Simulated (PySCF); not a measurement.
Isomers of C5H13NSSi, mass 147.054 u with the commonest isotopes. Method: PBE0/pcSseg-1 in PySCF (dipole) on a GFN2-xTB geometry, gas phase. One conformer each, none proved a minimum here; rigid rotors.

Task: Order these by rotational constant A, largest first.
A. `[CH3:1][N:2]([CH2:3][CH:4]1[CH2:5][CH2:6]1)[SiH2:7][SH:8]` with C1–N2–C3–C4 -78°, N2–C3–C4–C5 -86°, C1–N2–Si7–S8 -32°, N2–Si7–S8–H 87°
B. `[CH3:1][CH2:2][C:3]1([NH:4][SiH2:5][SH:6])[CH2:7][CH2:8]1` with C1–C2–C3–N4 65°, C2–C3–N4–Si5 -136°, C3–N4–Si5–S6 177°, N4–Si5–S6–H 75°
C. `[CH2:1]=[C:2]([S:3][CH3:4])[C@H:5]([CH3:6])[SiH2:7][NH2:8]` with C1–C2–S3–C4 10°, C1–C2–C5–C6 41°, C2–C5–Si7–N8 -45°, C5–Si7–N8–H -172° and -30°
D. `[H]/[N:8]=[CH:7]\[C:4]([SiH2:3][S:2][CH3:1])([CH3:5])[CH3:6]` with C1–S2–Si3–C4 -178°, S2–Si3–C4–C5 -62°, Si3–C4–C7–N8 99°
E. `[CH2:1]=[C:2]([CH3:3])[CH2:4][N:5]([CH3:6])[SiH2:7][SH:8]` with C1–C2–C4–N5 117°, C2–C4–N5–C6 -66°, C4–N5–Si7–S8 28°, N5–Si7–S8–H 64°
F. `[H]/[N:4]=[C:3](/[CH2:2][CH3:1])[CH2:5][CH2:6][S:7][SiH3:8]` with C1–C2–C3–N4 4°, C2–C3–C5–C6 -116°, C3–C5–C6–S7 67°, C5–C6–S7–Si8 -94°
G. `[CH2:1]=[CH:2][CH2:3][CH2:4][N:5]([CH3:6])[SiH2:7][SH:8]` with C1–C2–C3–C4 75°, C2–C3–C4–N5 67°, C3–C4–N5–C6 -81°, C4–N5–Si7–S8 39°, N5–Si7–S8–H 60°

Result: A (3216 MHz), D (2762 MHz), G (2695 MHz), B (2382 MHz), E (2102 MHz), C (1901 MHz), F (1798 MHz).

Task: Order these by radius of gyration √(Σ m r²/M), smallest first.
A. `[CH3:1][CH2:2][C:3]1([NH:4][SiH2:5][SH:6])[CH2:7][CH2:8]1` with C1–C2–C3–N4 65°, C2–C3–N4–Si5 -136°, C3–N4–Si5–S6 177°, N4–Si5–S6–H 75°
B. `[CH3:1][N:2]([CH2:3][CH:4]1[CH2:5][CH2:6]1)[SiH2:7][SH:8]` with C1–N2–C3–C4 -78°, N2–C3–C4–C5 -86°, C1–N2–Si7–S8 -32°, N2–Si7–S8–H 87°
C. `[H]/[N:4]=[C:3](/[CH2:2][CH3:1])[CH2:5][CH2:6][S:7][SiH3:8]` with C1–C2–C3–N4 4°, C2–C3–C5–C6 -116°, C3–C5–C6–S7 67°, C5–C6–S7–Si8 -94°
D. `[CH2:1]=[C:2]([CH3:3])[CH2:4][N:5]([CH3:6])[SiH2:7][SH:8]` with C1–C2–C4–N5 117°, C2–C4–N5–C6 -66°, C4–N5–Si7–S8 28°, N5–Si7–S8–H 64°
E. `[H]/[N:8]=[CH:7]\[C:4]([SiH2:3][S:2][CH3:1])([CH3:5])[CH3:6]` with C1–S2–Si3–C4 -178°, S2–Si3–C4–C5 -62°, Si3–C4–C7–N8 99°

Result: C (2.202 Å), D (2.253 Å), E (2.304 Å), A (2.377 Å), B (2.427 Å).

Task: Order these by rotational constant B, smallest first.
A. `[CH2:1]=[C:2]([CH3:3])[CH2:4][N:5]([CH3:6])[SiH2:7][SH:8]` with C1–C2–C4–N5 117°, C2–C4–N5–C6 -66°, C4–N5–Si7–S8 28°, N5–Si7–S8–H 64°
B. `[H]/[N:4]=[C:3](/[CH2:2][CH3:1])[CH2:5][CH2:6][S:7][SiH3:8]` with C1–C2–C3–N4 4°, C2–C3–C5–C6 -116°, C3–C5–C6–S7 67°, C5–C6–S7–Si8 -94°
C. `[CH2:1]=[CH:2][CH2:3][CH2:4][N:5]([CH3:6])[SiH2:7][SH:8]` with C1–C2–C3–C4 75°, C2–C3–C4–N5 67°, C3–C4–N5–C6 -81°, C4–N5–Si7–S8 39°, N5–Si7–S8–H 60°
D. `[CH3:1][N:2]([CH2:3][CH:4]1[CH2:5][CH2:6]1)[SiH2:7][SH:8]` with C1–N2–C3–C4 -78°, N2–C3–C4–C5 -86°, C1–N2–Si7–S8 -32°, N2–Si7–S8–H 87°
E. `[H]/[N:8]=[CH:7]\[C:4]([SiH2:3][S:2][CH3:1])([CH3:5])[CH3:6]` with C1–S2–Si3–C4 -178°, S2–Si3–C4–C5 -62°, Si3–C4–C7–N8 99°
F. `[CH2:1]=[C:2]([S:3][CH3:4])[C@H:5]([CH3:6])[SiH2:7][NH2:8]` with C1–C2–S3–C4 10°, C1–C2–C5–C6 41°, C2–C5–Si7–N8 -45°, C5–Si7–N8–H -172° and -30°

Result: D (679.3 MHz), C (723.7 MHz), E (761.9 MHz), A (887.6 MHz), B (979.4 MHz), F (1009 MHz).

```
                 SMILES  point group  Ia (u·Å²)  Ib (u·Å²)  Ic (u·Å²)      κ  μa (D)  μb (D)  μc (D)
[H]/N=C\C(C)(C)[SiH2]SC           C1     182.98     663.35     714.82  -0.95    1.97    0.36    0.01
      CCC1(N[SiH2]S)CC1           C1     212.18     671.84     777.92  -0.88    2.12    0.76    0.90
  [H]/N=C(/CC)CCS[SiH3]           C1     281.15     516.02     628.55  -0.65    0.01    1.48    0.52
      CN(CC1CC1)[SiH2]S           C1     157.12     743.99     831.52  -0.95    2.25    0.64    1.13
 C=C(SC)[C@H](C)[SiH2]N           C1     265.90     501.06     634.65  -0.62    0.63    0.74    0.25
       C=CCCN(C)[SiH2]S           C1     187.52     698.35     795.58  -0.91    1.56    1.21    0.76
     C=C(C)CN(C)[SiH2]S           C1     240.45     569.38     683.38  -0.78    1.26    1.45    0.26
```

Timing: 7 timed runs behind this (PBE0/pcSseg-1 NMR shielding; inputs of 21 atoms) took 41 s to 1.8 min of wall time each (median 93 s), on one thread of various Arm Neoverse and Intel Xeon processors. The hosts were shared with other jobs.
